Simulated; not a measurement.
System: SeCl, charge 1, singlet. A triplet may lie lower; no result for it is given here. SeCl+ (SMILES Cl[Se+]).
B3LYP-D3(BJ)/def2-TZVP minimum from the program:
```
Se
Cl 1 2.0423
```
Charge +1, spin multiplicity 1.

Total energies in def2-TZVPP, 12 correlated electrons, 19 frozen orbitals. UHF or UKS for unpaired electrons; spin-orbit terms are left out. Cores are frozen in correlated methods (noble-gas shells, and filled d and f shells in the p block). No relativity. The T1 diagnostic of ClSe+ (Cl[Se+], singlet) reaches 0.032 in the sets run. The restricted determinant of ClSe+ (Cl[Se+], singlet) is unstable towards broken spin symmetry in at least one set run. The spin of ClSe+ (Cl[Se+], singlet) was assumed, and the state is the lowest restricted solution found for it; a broken-symmetry solution lies lower. The state is strongly multireference: the largest double amplitude in the CCSDT(Q) run is 0.62, and its equations may have other roots. The CCSDT(Q) energy is thus a level to compare with, not a near-exact value.

```tsv
method	program	energy (Eh)	minus CCSDT(Q) (mEh)
HF	unnamed code	-2858.96443	378.34
MP2	unnamed code	-2859.28001	62.76
CCSD	unnamed code	-2859.31198	30.79
CCSD(T)	unnamed code	-2859.33201	10.76
CCSDT(Q)	unnamed code	-2859.34277	0.00
```

Rough core times of the program's runs on a shared machine: CCSD(T) under 20 s, CCSDT(Q) 4 min.
